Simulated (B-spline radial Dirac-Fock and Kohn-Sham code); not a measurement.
**Binding energies of No¹⁴⁺**

System: No¹⁴⁺, [Xe] 4f14 5d10 5f7 6s2 6p1; nuclear rms radius 5.8989 fm (A = 259).

Input of the calculation (task.json; shells as n, l, electrons):

```json
{"items": [{
  "Z": 102,
  "q": 14,
  "cfg": [[1, 0, 2], [2, 0, 2], [2, 1, 6], [3, 0, 2], [3, 1, 6], [3, 2, 10], [4, 0, 2], [4, 1, 6], [4, 2, 10], [4, 3, 14], [5, 0, 2], [5, 1, 6], [5, 2, 10], [5, 3, 7], [6, 0, 2], [6, 1, 1]],
  "A": 259,
  "rrms": 5.8989,
  "do": ["binding"]
}]}
```

Run with: `python xray_run.py task.json out`

Method: ΔSCF Dirac-Fock with Breit, self-energy and vacuum polarisation, finite nucleus, configuration average. Computed with a radial finite-basis atomic code. The model has no electron correlation. Energies are counted from the vacuum level.

All terms are in eV, carry their sign (relaxation lowers the binding energy) and add up to the binding energy; ⟨r⟩ is the mean radius of the orbital in the initial state.

```
  subshell  −ε (Koopmans)  relaxation    Gaunt  retardation      QED  binding energy  ⟨r⟩ (bohr)
    K (1s)       150667.1     -109.79  -768.27        74.88  -372.09        149491.8       0.012
   L1 (2s)        29743.6      -63.24   -99.41         8.11   -66.10         29523.0       0.048
L2 (2p1/2)        28778.4      -70.01  -165.72        14.14    -8.97         28547.8       0.038
L3 (2p3/2)        22286.6      -61.40   -98.34        24.93    -9.42         22142.4       0.050
   M1 (3s)         8045.4      -34.10   -20.81         1.81   -15.42          7976.9       0.125
M2 (3p1/2)         7601.6      -36.03   -34.04         2.29    -2.57          7531.2       0.117
M3 (3p3/2)         6052.7      -31.34   -19.67         5.25    -2.65          6004.3       0.138
M4 (3d3/2)         5371.0      -35.46   -15.05         1.55     0.97          5323.0       0.118
M5 (3d5/2)         5080.2      -34.01   -10.70         1.69     0.29          5037.5       0.124
   N1 (4s)         2416.1      -14.29    -5.20         0.47    -4.25          2392.9       0.270
N2 (4p1/2)         2207.7      -14.61    -8.53         0.54    -0.61          2184.5       0.267
N3 (4p3/2)         1778.3      -12.26    -4.46         1.34    -0.66          1762.2       0.305
N4 (4d3/2)         1452.6      -12.76    -2.80         0.25     0.30          1437.6       0.298
N5 (4d5/2)         1376.9      -12.10    -1.72         0.30     0.13          1363.5       0.309
N6 (4f5/2)          947.7      -13.41    -0.28        -0.09     0.31           934.2       0.291
N7 (4f7/2)          926.7      -13.05     0.22        -0.08     0.23           914.0       0.296
   O1 (5s)          782.0       -4.23    -1.36         0.12    -1.16           775.4       0.546
O2 (5p1/2)          691.8       -4.08    -2.14         0.13    -0.13           685.6       0.561
O3 (5p3/2)          577.2       -3.08    -1.05         0.35    -0.15           573.2       0.635
O4 (5d3/2)          441.4       -2.69    -0.51         0.05     0.09           438.4       0.679
O5 (5d5/2)          423.7       -2.44    -0.27         0.06     0.05           421.1       0.703
 O6,7 (5f)          268.2       -1.61     0.10        -0.02     0.06           266.8       0.832
   P1 (6s)          305.7       -0.63    -0.38         0.03    -0.34           304.4       1.067
 P2,3 (6p)          255.0       -0.38    -0.39         0.08    -0.04           254.3       1.255
```

For the deepest level, K (1s), the Breit terms make up -0.464 % of the binding energy, QED -0.249 % and orbital relaxation -0.073 %.

Spin-orbit splittings: 2p 6405.4 eV, 3p 1526.9 eV, 3d 285.5 eV, 4p 422.3 eV, 4d 74.15 eV, 4f 20.23 eV, 5p 112.4 eV, 5d 17.30 eV.

Going to the tabulated ground configuration of the next ion removes an electron from P2,3 (6p), computed at 254.3 eV. NIST lists 285 ± 12 eV as the ionisation energy of this species (theoretical), +30.75 eV from the computed value. Where a p, d or f shell is open in either ion the computed value averages over both j values and all terms, while the table refers to the lowest levels; that difference holds spin-orbit splitting (largest in heavy or highly charged ions), term energies where several electrons share open shells, and correlation, and it can reach 10 % or more.
